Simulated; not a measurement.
All-electron atom: Eu in [Xe] 4f7 6s1 5d1 (not the ground configuration). All-electron calculation, scalar-relativistic Kohn-Sham, XLYP, spin-polarised, spherical densities, finite nucleus; open shells are filled with parallel spins first (spin-orbit coupling, left out, can overturn this in heavy ions); Fermi nuclear charge, rms radius 5.1115 fm. Program: a radial shooting solver on a logarithmic mesh with Libxc functionals.

Local quantities along the radius. ELF = 1/(1 + alpha^2) is the electron localisation function; alpha = (tau - tau_W)/tau_unif compares the Pauli kinetic energy density with that of the uniform gas (summed over spins); s = |grad rho|/(2 (3 pi^2)^(1/3) rho^(4/3)) is the reduced gradient. tau is taken from the large components.

r (bohr)    ELF    alpha       s
0.001485  0.999  0.02500  0.6976
0.002013  0.999  0.02695  0.6264
0.00275   0.999  0.03051  0.5788
0.003757  0.999  0.03669  0.5531
0.005132  0.998  0.04761  0.5473
0.007011  0.995  0.06818  0.5617
0.009579  0.988   0.1106  0.5977
0.01298   0.960   0.2051  0.6530
0.01774   0.833   0.4470  0.7136
0.02423   0.506   0.9874  0.6968
0.0331    0.326    1.439  0.4825
0.04522   0.500   0.9998  0.2880
0.06178   0.729   0.6097  0.3339
0.08372   0.669   0.7039  0.4683
0.1144    0.362    1.328  0.4306
0.1563    0.493    1.014  0.2167
0.2135    0.745   0.5853  0.3617
0.2916    0.465    1.073  0.6186
0.3984    0.288    1.573  0.2313
0.54      0.718   0.6272  0.2728
0.7377    0.599   0.8190  0.5608
1.008     0.324    1.444  0.5885
1.377     0.549   0.9059  0.5303
1.881     0.575   0.8590  0.8549
2.549     0.247    1.745   1.264
3.483     0.224    1.861   1.196
4.758     0.418    1.180   1.433
6.5       0.231    1.825   2.552
8.88      0.025    6.259   5.090
12.13     0.001    31.25   11.75

On this mesh the ELF has minima near r = 0.033, 0.13, 0.34, 1.0, 3.0 bohr, which separate the shells, and maxima near 0.072 (0.74), 0.21 (0.74), 0.54 (0.72), 1.6 (0.63), 4.8 (0.42).

The run behind this took 0.41 s of wall time on one thread (processor not recorded).
